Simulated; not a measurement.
trans-PtH(phosphinine)2Cl (C10H11ClP2Pt) was relaxed with PBE-D4 (def2-SVP) in these states: neutral singlet, neutral triplet. The geometries follow in no particular order.

In the def2 sets Pt takes a core potential; there is no spin–orbit coupling.

A:

```xyz
25

Pt   -0.001    0.014   -0.014
H    -0.063    1.061   -1.202
P    -2.121   -0.603   -0.507
C    -3.026   -1.834    0.308
C    -4.336   -2.156   -0.060
C    -5.037   -1.526   -1.105
C    -4.486   -0.500   -1.893
C    -3.189    0.004   -1.727
H    -2.504   -2.345    1.133
H    -4.849   -2.953    0.506
H    -6.067   -1.852   -1.316
H    -5.111   -0.064   -2.691
H    -2.817    0.809   -2.379
Cl    0.094   -1.600    1.814
P     2.116    0.690    0.412
C     3.141    0.062    1.657
C     4.442    0.535    1.854
C     5.036    1.548    1.078
C     4.376    2.192    0.016
C     3.066    1.899   -0.383
H     2.704   -0.733    2.283
H     5.037    0.087    2.668
H     6.068    1.851    1.313
H     4.921    2.975   -0.537
H     2.606    2.441   -1.225
```

B:

```
atom   x (Å)   y (Å)   z (Å)
 Pt1   0.558   2.806   1.000
  H2   0.607   2.220   2.479
  P3   2.077   1.119   0.480
  C4   1.765   0.662  -1.208
  C5   1.530  -0.644  -1.617
  C6   1.433  -1.743  -0.735
  C7   1.562  -1.617   0.667
  C8   1.785  -0.413   1.324
  H9   1.799   1.484  -1.941
 H10   1.392  -0.835  -2.695
 H11   1.236  -2.741  -1.157
 H12   1.456  -2.531   1.276
 H13   1.853  -0.394   2.423
Cl14   0.591   4.164  -0.949
 P15  -1.487   1.701   0.841
 C16  -1.668   1.220  -0.859
 C17  -1.937  -0.082  -1.263
 C18  -2.021  -1.181  -0.380
 C19  -1.831  -1.063   1.015
 C20  -1.535   0.131   1.663
 H21  -1.583   2.032  -1.599
 H22  -2.075  -0.274  -2.341
 H23  -2.230  -2.178  -0.799
 H24  -1.899  -1.982   1.623
 H25  -1.379   0.138   2.754
```

Judge from the bond lengths which geometry belongs to which state (an estimate).

A is the neutral singlet (Pt1–P15 2.263 Å, Pt1–P3 2.263 Å, Pt1–Cl14 2.440 Å); B is the neutral triplet (Pt1–P15 2.330 Å, Pt1–P3 2.329 Å, Pt1–Cl14 2.376 Å).

The restricted singlet is unstable towards broken spin symmetry in Hartree–Fock (as tested in another run); at PBE-D4/def2-SVP this wasn't settled. At PBE0-D4/def2-SVP a singlet lies 2.26 eV below the neutral triplet. The name describes the singlet; other states may take another shape.

Run times: of two timed runs behind this (PBE-D4/def2-SVP relaxation; inputs of 25 atoms), the shorter needed 1.9 min of wall time and the longer 18 min, on 6 threads of AMD EPYC. Launch command: `dft run in.yaml --threads 6 --pin off --events-out ev --progress --plain --max-ram 7833MiB`. The hosts were shared, so the times are rough. The program was a development build.
